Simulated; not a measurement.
Several starts with the same atoms were relaxed. TaH5. Multiplicity 1 throughout.

Method: CCSD(T)/def2-TZVP with def2 ECPs, restricted, no frozen orbitals as run.

|  | start | first stationary point | final structure | point group | ΔE (kcal/mol) |
|---|---|---|---|---|---|
| A | pentagonal planar | saddle of order 3 (D5h; pentagonal planar; against the end: H–Ta 1.81 against 1.76/1.80 Å; sorted bond angles differing by up to 45°) | same bonds, five-coordinate with largest angles of 126° and 126° | C4v | 0.0 |
| B | trigonal bipyramidal | minimum | same bonds, five-coordinate with largest angles of 126° and 126° | C4v | 0.0 |
| C | square pyramidal | minimum | same bonds, five-coordinate with largest angles of 126° and 126° | C4v | 0.0 |

A symmetric start tends to keep its symmetry and may stop on a saddle point; such points were followed down their imaginary modes. ΔE is the electronic energy of the final structure above the lowest one found. Bonds are judged by distance (1.2 times the sum of covalent radii, 1.32 for bridging hydrogen, 1.5 where pieces are held stiffly; atoms across a flat four-ring of two O, N, S or halogen bridges, and doubly bridged s-block atoms, are not joined). An optimiser finds the nearest stationary point, so a lower structure may exist.
Frozen orbitals beyond the core potentials: 0. Spin–orbit coupling is left out, which matters for heavy atoms.
